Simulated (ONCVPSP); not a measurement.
# Scattering properties, ONCV potential for actinium (Ac)

```json
{"Element": "actinium", "Generator": "ONCVPSP 4.0.1", "Type": "optimised norm-conserving Vanderbilt (ONCV)", "Functional": "LDA (Perdew-Zunger)", "Relativity": "scalar-relativistic", "Frozen core": "[Xe] 4f14 5d10", "Valence charge": "11", "Reference configuration": "6s2 6p6 6d1 7s2", "Partial waves": "6s+7s: rc 2.70 bohr, ncon 5, nbas 9, qcut 4.7 1/bohr, 2 projectors; 6p: rc 2.10 bohr, ncon 4, nbas 7, qcut 3.9 1/bohr, 2 projectors, debl 3.8 Ha; 6d: rc 4.00 bohr, ncon 4, nbas 8, qcut 3.1 1/bohr, 2 projectors, debl 3.9 Ha; f scattering state at 0.2 Ha: rc 3.50 bohr, ncon 4, nbas 7, qcut 2.8 1/bohr, 3 projectors, debl 4 Ha", "Local potential": "polynomial inside 1.95 bohr (lpopt 5, dvloc0 0 Ha)", "Core correction": "Teter function, fcfact 5.5, rcfact 1.25"}
```

In the f channel the program set the typed energies aside and used -0.004, 3.996, 7.996 Ha.

The phase is arctan(r·R′/R) of the radial function R(r), unwrapped; energies in Ha, scanned from -3 to 5 Ha. A pole is an energy at which the radial function vanishes at the test radius. The pseudo phase is shifted by a multiple of π to meet the all-electron one at the reference energy, and phase errors are pseudo minus all-electron; the curves can meet again beyond the range given. Levels narrower than the energy grid can be missing from the lists of poles. Where the grid stepped over a known ghost or core level, its pole and its step of π were put in at the level’s energy.

**Question.** For each channel, where are the poles, and over which energies does the pseudopotential scatter like the atom?

**Answer.**

```
channel  radius (bohr)  reference energy (Ha)      poles, all-electron      poles, pseudo  unbroken range about the reference energy with phases within 0.05 rad  phase error 1 Ha above the reference energy (rad)
      s           2.73                  -0.15              -1.38, 2.27  -1.38, 1.95, 2.49                                                              below 2.0                                             -0.002
      p           2.13                  -0.74                     0.57               0.56                                                        the whole range                                             -0.001
      d           4.06                  -0.09  -2.95, 0.10, 1.59, 3.94   0.15, 2.45, 3.93                                                            -0.1 to 0.1                                             +2.510
      f           3.56                  -0.00         0.06, 1.44, 3.79         0.08, 3.78                                                             0.0 to 0.0                                             +2.338
```

Note: no bound ghost flagged; GHOST(+) flagged for s at 56.7 eV, d at 68.7 eV, p at 165.7 eV, f at 237.5 eV.

Phases in the d channel:

| E (Ha) | all-electron | pseudo |
| --- | --- | --- |
| -2.98 | 4.598 | 1.459 |
| -2.54 | 1.446 | 1.449 |
| -2.10 | 1.431 | 1.435 |
| -1.66 | 1.409 | 1.416 |
| -1.22 | 1.374 | 1.386 |
| -0.78 | 1.299 | 1.324 |
| -0.34 | 0.934 | 1.016 |
| 0.10 | -1.576 | -1.532 |
| 0.54 | -2.346 | -1.739 |
| 0.98 | -4.482 | -1.950 |
| 1.42 | -4.674 | -3.003 |
| 1.86 | -4.773 | -4.349 |
| 2.30 | -4.969 | -4.607 |
| 2.74 | -7.388 | -7.641 |
| 3.18 | -7.745 | -7.774 |
| 3.62 | -7.820 | -7.822 |
| 4.06 | -7.866 | -7.873 |
| 4.50 | -7.916 | -10.822 |
| 4.94 | -8.028 | -10.985 |

The ONCVPSP run behind this needed 5.2 s on one thread (processor not recorded).
